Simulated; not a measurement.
Reactions of C$_{2}$H$_{2}$ClFSi, SMILES `C#C[SiH](F)Cl`.

Program: an electronic-structure code. Geometries: PBE0-D4/def2-TZVP. ΔE: electronic, gas phase. CBS: MP2 limit from def2 TZ/QZ plus the TZ coupled-cluster correction, frozen cores. This one scheme is used for every species, atoms too. Functionals use def2-TZVPP. B3LYP here is the variant with VWN-RPA as its local correlation; programs differ in this. No spin–orbit coupling; open shells (•) take unrestricted orbitals. Spin–orbit coupling would lower the free atoms: a little for C, Cl, F, Si. Bonds to Ge are less sure, by a few kJ/mol each and by 10 to 20 or more in all where they break to atoms, as the def2 sets lack core-valence functions. Scalar relativity is left out up to krypton. One conformer a species, not always the lowest.

| reaction | PBE-D4 (kcal/mol) | B3LYP-D4 (kcal/mol) |
| --- | --- | --- |
| `C#C[SiH](F)Cl` + `F[CH2][GeH2][SH]` → `C#C[SiH](F)CF` + `[SH][GeH2][Cl]` | 4.1 | 3.6 |
| `C#C[SiH](F)Cl` + `C[O][GeH]([OH])[F]` → `C#C[SiH](Cl)OC` + `[OH][GeH]([F])[F]` | 0.4 | 0.4 |
| `C#C[SiH](F)Cl` + `CO[SiH](C)[SiH3]` → `C#C[SiH](C)Cl` + `CO[SiH](F)[SiH3]` | -3.5 | -3.7 |
| `C#C[SiH](F)Cl` + `CC(F)S[SiH3]` → `C[C@H](F)[Si@H](F)Cl` + `C#CS[SiH3]` | 9.2 | 10.3 |
| `C#C[SiH](F)Cl` → `FC1=C(Cl)[SiH2]1` | 83.7 | 95.3 |
| `C#C[SiH](F)Cl` + `C[S][GeH3]` → `F[SiH](Cl)[S][GeH3]` + `C#CC` | -18.1 | -16.8 |
| `C#C[SiH](F)Cl` → 2 C• + Cl• + F• + 2 H• + Si• | 713.3 | 693.3 |
| `C#C[SiH](F)Cl` + `FC[SiH2]F` → `FC[SiH](F)Cl` + `C#C[SiH2]F` | -1.2 | -1.2 |
| `C#C[SiH](F)Cl` + `OC[S][GeH3]` → `F[SiH](Cl)[GeH3]` + `C#CSCO` | 18.1 | 21.6 |
| `C#C[SiH](F)Cl` + CH₃OH → `C#C[SiH](F)OC` + HCl | -1.9 | -4.2 |

(1) Give the CCSD(T)/CBS values in the same order. (An estimate is asked.)

Largest T1 diagnostic: 0.013, for `FC1=C(Cl)[SiH2]1`.

Answers

(1) The program gave: 5.1, 1.6, -3.7, 12.6, 100.8, -16.3, 700.0, -1.2, 24.4, -3.9 kcal/mol.

Wall times of runs on species here (2 to 15 atoms): PBE-D4/def2-TZVPP single point (26 runs), 0.25 to 9 s each on 2 to 4 threads, plus one NVIDIA H100 GPU for 2 of the runs; PBE0-D4/def2-TZVP vibrational analysis (19 runs), 1.5 s to 4.4 min each on 2 to 4 threads. They ran on various AMD EPYC and Arm Neoverse processors (where recorded). Some hosts and some GPUs were shared, so the times are rough. The program was a development build.
